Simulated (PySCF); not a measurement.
Isomers of C5H4FN, one GFN2-xTB conformer each. Single-point energies are computed at PBE0/pcSseg-1 (PySCF, gas phase, no added dispersion term), electronic only.

```csv
SMILES,GFN2-xTB relative energy (kcal/mol)
Fc1cccnc1,3.0
Fc1ccccn1,0.0
```

What does PBE0/pcSseg-1 give for the same structures?

```json
{"SMILES": "Fc1ccccn1", "PBE0/pcSseg-1 E (Eh)": "-347.10684", "PBE0/pcSseg-1 (kcal/mol)": "0.0", "GFN2-xTB (kcal/mol)": "0.0", "point group": "Cs"}
{"SMILES": "Fc1cccnc1", "PBE0/pcSseg-1 E (Eh)": "-347.09563", "PBE0/pcSseg-1 (kcal/mol)": "7.0", "GFN2-xTB (kcal/mol)": "3.0", "point group": "Cs"}
```

Both levels put the same isomer lowest. 

Which frontier levels, dipoles and rotational constants go with these structures?

| SMILES | HOMO (eV, PBE0/pcSseg-1) | LUMO (eV) | dipole (D) | A, B, C (MHz) |
| --- | --- | --- | --- | --- |
| Fc1ccccn1 | -7.74 | -1.10 | 3.36 | 5940, 2712, 1862 |
| Fc1cccnc1 | -7.72 | -1.10 | 2.05 | 5913, 2649, 1829 |

Of two timed runs behind this (PBE0/pcSseg-1 NMR shielding; inputs of 11 atoms), the shorter needed 16 s of wall time and the longer 24 s, on one thread of Intel Xeon at 2.3 GHz (where recorded). Some hosts were shared, so the times are rough.
